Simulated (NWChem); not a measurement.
System: InH3O2F2; SMILES of its parts O.[OH][In]([F])[F]

```xyz
8

In    -0.0652     0.1815     0.1593
F      1.3620    -1.0747     0.7416
F      0.5558     1.7034    -0.8922
O     -1.8199     0.0923     1.0852
H     -2.2863     0.9355     1.0441
O     -0.2341    -1.6710    -1.1797
H     -1.0113    -2.2188    -1.0057
H      0.5047    -2.0616    -0.6660
```
Atoms are numbered in this order, from 1.

Level: PBE0/def2-SVP with def2 effective core potentials on In (NWChem), optimised geometry, unscaled harmonic frequencies. def2 effective core potentials on In; no spin-orbit coupling.

```tsv
frequency (cm⁻¹)	IR intensity (km/mol)
69	5.1
110	3.9
111	33.4
124	12.8
196	112.4
215	50.1
314	26.1
361	98.5
553	192.1
570	21.2
607	52.9
636	94.7
770	162.0
838	74.3
1604	79.9
3623	158.5
3885	138.1
3892	72.6
```

```json
{
  "zero_point_energy": "26.4 kcal/mol",
  "thermal correction to the enthalpy at 298.15 K (with zero-point energy)": "32.3 kcal/mol",
  "heat capacity Cv": "26.1 cal/(mol K)",
  "entropy at 298.15 K and 1 atm (symmetry number 1)": "91.7 cal/(mol K)"
}
```

Rigid rotor and harmonic oscillator; modes under 100 cm⁻¹ make the entropy uncertain.
